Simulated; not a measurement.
`[Cl][Hf]([Cl])([Cl])[Br]` + `C=CC[TeH]` → `C=CC[Te][Hf]([Cl])([Cl])[Cl]` + HBr  (ligand exchange at the Hf–Br bond)

Calculated with an electronic-structure code (gas phase, PBE0-D4/def2-TZVP geometries, no zero-point term in ΔE). CCSD(T)/CBS is the MP2 limit (def2-TZVPP, def2-QZVPP) plus CCSD(T) − MP2 in def2-TZVPP, frozen cores. def2 core potentials past Kr. For Br, Hf, Te outer-core shells are correlated without core-valence functions, which leaves a few kJ/mol of doubt a bond. Scalar relativity is left out up to krypton. One conformer a species, not always the lowest.

| species | HF/def2-QZVPP energy (Eh) |
| --- | --- |
| `[Cl][Hf]([Cl])([Cl])[Br]` | -3998.87312 |
| `C=CC[TeH]` | -384.11492 |
| `C=CC[Te][Hf]([Cl])([Cl])[Cl]` | -1809.90425 |
| HBr | -2573.05135 |

Work out ΔE.

ΔE = (-1809.90425) + (-2573.05135) − (-3998.87312) − (-384.11492) = 0.03244 Eh = +85.2 kJ/mol. CCSD(T)/CBS gives +32.0 kJ/mol.

Largest T1 diagnostic among the species: 0.014.

The D4 term adds −23.9 kJ/mol with B3LYP and −13.5 kJ/mol with PBE0; it sums over pairs of atoms, weighted by their polarisabilities, and B3LYP, whose exchange is more repulsive, gets the larger term. From BLYP to BHLYP (50 % exact exchange), in def2-TZVPP and without D4, ΔE moves by −7.7 kJ/mol. In def2-TZVPP, CCSD(T) changes the Hartree–Fock value by −55.4 kJ/mol (the triples alone add −10.9 kJ/mol) and MP2 changes it by −71.5 kJ/mol.

B3LYP here is the variant with VWN-RPA as its local correlation; programs differ in this.

Wall times of runs on species here (2 to 13 atoms): PBE0-D4/def2-TZVPP single point (4 runs), 0.5 to 6 s each on 2 to 4 threads, plus one NVIDIA H100 GPU for one of the runs; PBE0-D4/def2-TZVP vibrational analysis (4 runs), 3.5 s to 4.4 min each on 2 to 4 threads, plus one NVIDIA H100 GPU for one of the runs. They ran on AMD EPYC 7R13 or Arm Neoverse V1 (where recorded). Some hosts and some GPUs were shared, and the program was a development build.
